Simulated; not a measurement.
Task: Ac LXIII, configuration [Ar] 3d9. Method: non-relativistic Kohn-Sham, LDA (Slater exchange, Perdew-Wang correlation), spin-unpolarised, spherical densities, point nucleus; relativity is left out, which matters for an element this heavy; computed with a radial shooting solver on a logarithmic mesh with Libxc functionals. Some entries of the table are withheld. Estimate them.

| orbital | occ. | eigenvalue (Ry) | r(max) (bohr) |
|---|---|---|---|
| 1s | 2 | -7173.128 | 0.01129 |
| 2s | 2 | -1465.143 | (1) |
| 2p | 6 | -1427.139 | 0.04722 |
| 3s | 2 | -554.0877 | 0.1628 |
| 3p | 6 | -536.6782 | (2) |
| 3d | 9 | (3) | 0.1183 |
| 4s | 0 | -288.4265 | 0.3270 |
| 4p | 0 | -280.6819 | 0.3202 |

Result: 
(1) 2s r(max) (bohr): 0.06103
(2) 3p r(max) (bohr): 0.1523
(3) 3d eigenvalue (Ry): -505.2908

The calculation behind this needed 0.08 s on one thread (processor not recorded).
